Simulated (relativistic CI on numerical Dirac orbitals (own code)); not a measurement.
## Calculated levels, Hs86+

Method of calculation: Dirac-Coulomb-Breit CI, separate exchange-only KLI orbitals for each configuration, model QED (radiative potential, 1s self-energy scaled to tabulated hydrogen-like ionisation energies), unscaled Slater integrals (own radial code, finite nucleus).

CI space (outside the closed core [Ne]): 3s²3p⁶3d⁴, 3s²3p⁵3d⁵, 3s²3p⁴3d⁶, 3s3p⁶3d⁵, 3p⁶3d⁶, 3s3p⁵3d⁶, 3s²3p⁶3d³4s, 3s²3p⁶3d³4p, 3s²3p⁴3d⁵4s, 3s²3p⁶3d³4d, 3s²3p⁵3d⁴4s, 3s²3p⁶3d³4f, 3s²3p⁴3d⁵4p, 3s²3p⁶3d²4s², 3s²3p⁵3d⁴4p, 3s²3p⁶3d²4s4p, 3s²3p⁶3d²4s4d, 3s²3p⁶3d³5s, 3s²3p⁶3d²4p², 3s²3p⁵3d³4s², 3s3p⁶3d⁴4s, 3s²3p⁶3d³5p, 3s²3p⁶3d²4p4d, 3s²3p⁵3d³4s4p, 3s²3p⁶3d³5d, 3p⁶3d⁵4s, 3s²3p⁶3d³5g. Levels of other configurations are missing.

The lowest level is 3s²3p⁶3d⁴ ³P0, with 62 % of that term; Hund's rules for 3s²3p⁶3d⁴ give ⁵D with J = 0, of which the calculation keeps J, while another term leads.

```csv
No.,Configuration,Term,J,E (10³ cm⁻¹),%,Next component (%),Lifetime (s),jj configuration (%)
1,3s²3p⁶3d⁴,³P,0,0.0,62,21 ⁵D,,3d3/2^4 (100)
2,3s²3p⁶3d⁴,⁵D,1,3324.4,50,49 ³P,1.26e-09,3d3/2^3 3d5/2 (100)
3,3s²3p⁶3d⁴,¹G,4,3450.4,28,27 ³F,,3d3/2^3 3d5/2 (100)
4,3s²3p⁶3d⁴,¹D,2,3533.0,23,21 ³D,1.34e-06,3d3/2^3 3d5/2 (99)
5,3s²3p⁶3d⁴,³F,3,3569.5,33,20 ³G,9.51e-05,3d3/2^3 3d5/2 (100)
6,3s²3p⁶3d⁴,⁵D,2,6745.6,63,15 ³P,7.91e-10,3d3/2^2 3d5/2^2 (100)
7,3s²3p⁶3d⁴,⁵D,0,6764.5,68,26 ¹S,6.32e-10,3d3/2^2 3d5/2^2 (100)
8,3s²3p⁶3d⁴,³H,4,6778.0,41,29 ⁵D,1.25e-09,3d3/2^2 3d5/2^2 (100)
9,3s²3p⁶3d⁴,⁵D,3,6819.7,46,23 ³G,1.27e-09,3d3/2^2 3d5/2^2 (99)
10,3s²3p⁶3d⁴,³H,5,6829.9,65,35 ³G,2.75e-09,3d3/2^2 3d5/2^2 (100)
11,3s²3p⁶3d⁴,¹I,6,6848.8,58,42 ³H,5.45e-06,3d3/2^2 3d5/2^2 (100)
12,3s²3p⁶3d⁴,³D,1,6949.6,48,36 ³P,1.49e-09,3d3/2^2 3d5/2^2 (100)
13,3s²3p⁶3d⁴,³F,3,6951.3,44,28 ³G,2.13e-09,3d3/2^2 3d5/2^2 (100)
14,3s²3p⁶3d⁴,³G,4,6957.5,48,44 ¹G,7.67e-09,3d3/2^2 3d5/2^2 (100)
15,3s²3p⁶3d⁴,³F,2,6999.2,34,29 ³P,4.52e-09,3d3/2^2 3d5/2^2 (100)
16,3s²3p⁶3d⁴,³F,2,7175.4,58,25 ³P,1.50e-09,3d3/2^2 3d5/2^2 (100)
17,3s²3p⁶3d⁴,³F,4,7239.7,64,31 ¹G,5.32e-09,3d3/2^2 3d5/2^2 (100)
18,3s²3p⁶3d⁴,¹D,2,7444.0,58,21 ³P,3.94e-08,3d3/2^2 3d5/2^2 (99)
19,3s²3p⁵3d⁵,³F°,4,7464.3,32,24 ⁵D°,1.82e-11,3p3/2^3 3d5/2 (99)
20,3s²3p⁵3d⁵,³P°,2,7542.4,24,19 ³D°,1.71e-11,3p3/2^3 3d5/2 (99)
21,3s²3p⁵3d⁵,³D°,3,7676.3,30,16 ³F°,1.65e-11,3p3/2^3 3d5/2 (99)
22,3s²3p⁶3d⁴,¹S,0,7701.5,64,35 ³P,1.12e-08,3d3/2^2 3d5/2^2 (99)
23,3s²3p⁵3d⁵,³D°,1,8065.8,32,21 ³P°,1.17e-13,3p3/2^3 3d5/2 (100)
24,3s²3p⁶3d⁴,⁵D,4,10216.8,45,24 ³H,6.93e-10,3d3/2 3d5/2^3 (100)
25,3s²3p⁶3d⁴,⁵D,3,10238.6,41,37 ³F,6.30e-10,3d3/2 3d5/2^3 (100)
26,3s²3p⁶3d⁴,³H,6,10290.5,58,42 ¹I,1.56e-09,3d3/2 3d5/2^3 (100)
27,3s²3p⁶3d⁴,³G,5,10302.1,65,35 ³H,1.24e-09,3d3/2 3d5/2^3 (100)
28,3s²3p⁶3d⁴,³D,1,10314.1,38,31 ³P,5.46e-10,3d3/2 3d5/2^3 (100)
29,3s²3p⁶3d⁴,³F,2,10429.5,45,33 ³P,8.65e-10,3d3/2 3d5/2^3 (100)
30,3s²3p⁶3d⁴,³D,3,10446.4,37,28 ¹F,1.14e-09,3d3/2 3d5/2^3 (100)
31,3s²3p⁶3d⁴,¹S,0,10548.8,58,36 ³P,1.50e-09,3d3/2 3d5/2^3 (99)
32,3s²3p⁶3d⁴,¹G,4,10646.2,57,25 ³F,1.41e-09,3d3/2 3d5/2^3 (100)
33,3s²3p⁶3d⁴,³F,3,10664.1,62,33 ¹F,1.26e-09,3d3/2 3d5/2^3 (100)
34,3s²3p⁶3d⁴,³P,1,10680.8,83,13 ³D,9.42e-10,3d3/2 3d5/2^3 (100)
35,3s²3p⁶3d⁴,¹D,2,10701.8,46,26 ³P,1.41e-09,3d3/2 3d5/2^3 (99)
36,3s²3p⁵3d⁵,⁷P°,4,10711.7,28,26 ⁵D°,1.18e-11,3p3/2^3 3d3/2^3 3d5/2^2 (99)
37,3s²3p⁵3d⁵,³F°,3,10810.1,21,19 ⁵P°,1.16e-11,3p3/2^3 3d3/2^3 3d5/2^2 (99)
38,3s²3p⁵3d⁵,³H°,6,10813.4,41,26 ⁵G°,2.15e-11,3p3/2^3 3d3/2^3 3d5/2^2 (100)
39,3s²3p⁵3d⁵,⁵F°,5,10819.5,29,26 ³G°,1.70e-11,3p3/2^3 3d3/2^3 3d5/2^2 (100)
40,3s²3p⁵3d⁵,³I°,7,10850.3,49,27 ⁵H°,3.88e-11,3p3/2^3 3d3/2^3 3d5/2^2 (100)
41,3s²3p⁵3d⁵,³F°,2,10853.7,23,18 ⁵P°,2.85e-12,3p3/2^3 3d3/2^3 3d5/2^2 (100)
42,3s²3p⁵3d⁵,³P°,1,10893.4,28,25 ⁵P°,1.30e-11,3p3/2^3 3d3/2^3 3d5/2^2 (100)
43,3s²3p⁵3d⁵,³F°,4,10902.0,34,19 ¹G°,1.37e-11,3p3/2^3 3d3/2^3 3d5/2^2 (100)
44,3s²3p⁵3d⁵,³F°,3,10923.6,21,20 ⁵D°,4.02e-12,3p3/2^3 3d3/2^3 3d5/2^2 (100)
45,3s²3p⁵3d⁵,³H°,6,11006.0,45,22 ¹I°,3.67e-11,3p3/2^3 3d3/2^3 3d5/2^2 (100)
46,3s²3p⁵3d⁵,³F°,4,11027.3,43,17 ⁵F°,1.67e-12,3p3/2^3 3d3/2^3 3d5/2^2 (100)
47,3s²3p⁵3d⁵,³P°,2,11042.6,22,13 ³D°,7.47e-13,3p3/2^3 3d3/2^3 3d5/2^2 (100)
48,3s²3p⁵3d⁵,³G°,5,11050.0,34,25 ³H°,2.14e-12,3p3/2^3 3d3/2^3 3d5/2^2 (99)
49,3s²3p⁵3d⁵,³D°,3,11059.8,31,25 ³F°,1.89e-12,3p3/2^3 3d3/2^3 3d5/2^2 (99)
50,3s²3p⁵3d⁵,³G°,4,11066.6,25,23 ³F°,1.48e-11,3p3/2^3 3d3/2^3 3d5/2^2 (100)
51,3s²3p⁵3d⁵,³G°,5,11091.0,41,25 ³H°,7.09e-13,3p3/2^3 3d3/2^3 3d5/2^2 (100)
52,3s²3p⁵3d⁵,³D°,2,11135.6,32,22 ³F°,7.20e-13,3p3/2^3 3d3/2^3 3d5/2^2 (100)
53,3s²3p⁵3d⁵,³D°,1,11169.6,36,25 ¹P°,6.50e-12,3p3/2^3 3d3/2^3 3d5/2^2 (99)
54,3s²3p⁵3d⁵,³F°,2,11234.9,24,20 ¹D°,1.28e-12,3p3/2^3 3d3/2^3 3d5/2^2 (99)
55,3s²3p⁵3d⁵,¹F°,3,11301.4,18,18 ³G°,3.06e-13,3p3/2^3 3d3/2^3 3d5/2^2 (100)
56,3s²3p⁵3d⁵,³G°,5,11316.5,39,26 ¹H°,5.05e-13,3p3/2^3 3d3/2^3 3d5/2^2 (100)
57,3s²3p⁵3d⁵,³P°,0,11375.1,56,44 ⁵D°,1.20e-13,3p3/2^3 3d3/2^3 3d5/2^2 (100)
58,3s²3p⁵3d⁵,³G°,4,11387.2,31,31 ³F°,2.94e-13,3p3/2^3 3d3/2^3 3d5/2^2 (100)
59,3s²3p⁵3d⁵,³D°,2,11387.8,37,22 ³P°,1.78e-12,3p3/2^3 3d3/2^3 3d5/2^2 (99)
60,3s²3p⁵3d⁵,³D°,1,11447.7,24,22 ⁵F°,1.03e-13,3p3/2^3 3d3/2^3 3d5/2^2 (100)
61,3s²3p⁵3d⁵,³P°,1,11525.7,40,29 ³D°,2.97e-12,3p3/2^3 3d3/2^3 3d5/2^2 (99)
62,3s²3p⁵3d⁵,³F°,3,11542.7,39,27 ¹F°,1.52e-12,3p3/2^3 3d3/2^3 3d5/2^2 (99)
63,3s²3p⁵3d⁵,³F°,3,11552.5,24,22 ³G°,1.11e-13,3p3/2^3 3d3/2^3 3d5/2^2 (99)
64,3s²3p⁵3d⁵,¹G°,4,11573.9,28,25 ³H°,9.67e-14,3p3/2^3 3d3/2^3 3d5/2^2 (99)
65,3s²3p⁵3d⁵,³P°,0,11576.7,76,16 ⁵D°,5.10e-12,3p3/2^3 3d3/2^3 3d5/2^2 (99)
66,3s²3p⁵3d⁵,³D°,2,11581.3,30,17 ¹D°,1.07e-13,3p3/2^3 3d3/2^3 3d5/2^2 (99)
67,3s²3p⁵3d⁵,³F°,3,11655.6,29,23 ³G°,1.12e-13,3p3/2^3 3d3/2^3 3d5/2^2 (99)
68,3s²3p⁵3d⁵,³D°,1,11682.6,26,21 ³P°,1.02e-13,3p3/2^3 3d3/2^3 3d5/2^2 (99)
69,3s²3p⁵3d⁵,³D°,2,11704.0,31,26 ³F°,1.09e-13,3p3/2^3 3d3/2^3 3d5/2^2 (99)
70,3s²3p⁶3d⁴,³F,4,13783.9,44,19 ¹G,5.58e-10,3d5/2^4 (100)
```

Energies count from the lowest computed level; ° marks odd parity; lifetimes are radiative, by E1, M1, E2, M2 decay to levels of this space only; some are left blank where a channel outside the calculation adds to the decay or the decay crosses a small, uncertain gap. Filled j subshells are mostly left out of the jj labels.

The mean weight of the leading LS term, summed over parents, in these 70 levels is 41 %, and that of the leading jj configuration (from the same eigenvectors) 100 %, so jj coupling describes them better and the LS labels are nominal.

At this charge energies of transitions that change n are usually good to better than 1 %, and those within a shell (Δn = 0) to a few per cent.

LS names give the leading component of a level, which can be under half, so a name can repeat, a term be missing and a line seem to break the LS rules.

Timing: the calculation behind this needed 15 s (wall time) on one thread (processor not recorded).
